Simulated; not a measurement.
Reactions of CH3F3Si (`C[Si](F)(F)F`).

Isolated molecules relaxed with PBE0-D4/def2-TZVP; ΔE leaves out vibrations. CBS: MP2 limit from def2 TZ/QZ plus the TZ coupled-cluster correction, frozen cores. This one scheme is used for every species, atoms too. No spin–orbit coupling; open shells (•) take unrestricted orbitals. Spin–orbit coupling would lower the free atoms: a little for C, F, Si. Bonds to Ge are less sure, by a few kJ/mol each and by 10 to 20 or more in all where they break to atoms, as the def2 sets lack core-valence functions. Scalar relativity is left out up to krypton. Each species was taken in one conformer, which may not be the lowest. Close contacts that the SMILES don't draw, and that count in the energies: Al···F 2.14 Å in `FC[BH][AlH2]`.

| reaction | CCSD(T)/def2-SVP (eV) |
| --- | --- |
| `C[Si](F)(F)F` → `[CH2][Si](F)(F)F`• + H• | 4.61 |
| `C[Si](F)(F)F` + CH₃OH → `C[Si](F)(F)CO` + H–F | 1.69 |
| `C[Si](F)(F)F` → F• + `C[Si](F)F`• | 6.72 |
| `C[Si](F)(F)F` → C• + 3 F• + 3 H• + Si• | 32.86 |
| `C[Si](F)(F)F` + H₂O → `C[Si](O)(F)F` + H–F | 0.36 |
| `C[Si](F)(F)F` + `C[NH][GeH2][CH3]` → `[CH3][GeH2][NH][Si](C)(F)F` + `CF` | 0.76 |
| `C[Si](F)(F)F` + `C=C` → `C=C[Si](F)(F)F` + CH₄ | -0.06 |
| `C[Si](F)(F)F` → `FC(F)(F)[SiH3]` | 5.87 |
| `C[Si](F)(F)F` + `FC[BH][AlH2]` → `F[Si](F)(F)[AlH2]` + `CBCF` | 0.17 |
| `C[Si](F)(F)F` + `O[SiH](O)O` → `O[SiH](O)O[Si](F)(F)F` + CH₄ | -1.28 |

(1) Give the CCSD(T)/CBS values in the same order. (Estimate.)

Largest T1 diagnostic: 0.013, for `C[Si](F)F`•.

## Answers

(1) The calculation gave: 4.79, 1.75, 7.33, 35.60, 0.40, 0.87, -0.01, 6.92, 0.10, -1.27 eV.

Wall times of runs on species here (2 to 16 atoms): CCSD(T)/def2-SVP single point (20 runs), 0.15 to 12 s each on 2 to 4 threads, plus one NVIDIA H100 GPU for 2 of the runs; PBE0-D4/def2-TZVP vibrational analysis (20 runs), 0.8 s to 3.3 min each on 2 to 4 threads, plus one NVIDIA H100 GPU for 2 of the runs. They ran on various AMD EPYC, Arm Neoverse and Intel Xeon processors (where recorded). Some hosts and some GPUs were shared with other jobs. The program was a development build.
